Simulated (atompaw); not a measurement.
# Pseudopotential generation for Sn: PAW (atompaw), LDA (PW92), scalar-relativistic.

| Item | Value |
| --- | --- |
| Element | Sn (Z = 50) |
| Generator | atompaw 4.2.0.5 |
| Type | PAW |
| Functional | LDA (PW92) |
| Relativity | scalar-relativistic |
| Frozen core | [Kr] |
| Valence charge | 14 |
| Reference configuration | 4d10 5s2 5p0.5 (charge +1.5) |
| Partial waves | 5s (bound): rc 1.65 bohr; 5s channel at 3.7 Ry: rc 2.70 bohr; 5p (bound): rc 2.70 bohr; 5p channel at -0.05 Ry: rc 2.70 bohr; 4d (bound): rc 1.30 bohr; 4d channel at -2.2 Ry: rc 2.70 bohr |
| Local potential | troulliermartins scheme with l = 3 at 0 Ry, radius 2.30 bohr |
| Core correction | smooth core density matched at 1.90 bohr |
| Augmentation charge | sinc compensation charge, radius 2.65 bohr; PAW radius 2.70 bohr; waves and projectors: custom rrkj vanderbiltortho |

All-electron outer shells of the reference configuration (LDA (PW92), scalar-relativistic, ld1.x):

```json
{"shell": "4p", "level (eV)": "-102.23", "outermost node (bohr)": "0.41", "outermost maximum (bohr)": "0.79"}
{"shell": "4d", "level (eV)": "-38.51", "outermost node (bohr)": "0.39", "outermost maximum (bohr)": "0.88"}
{"shell": "5s", "level (eV)": "-22.24", "outermost node (bohr)": "0.98", "outermost maximum (bohr)": "1.97"}
{"shell": "5p", "level (eV)": "-14.23", "outermost node (bohr)": "1.08", "outermost maximum (bohr)": "2.34"}
```

Task: Does the generator finish with these settings?

Result: No. atompaw 4.2.0.5 stopped with "atompaw: The overlap operator has at least one negative eigenvalue!": the overlap operator built from these waves and projectors is not positive definite.

Time and hardware: the atompaw run behind this lasted 1.7 s of wall time on one thread (processor not recorded).
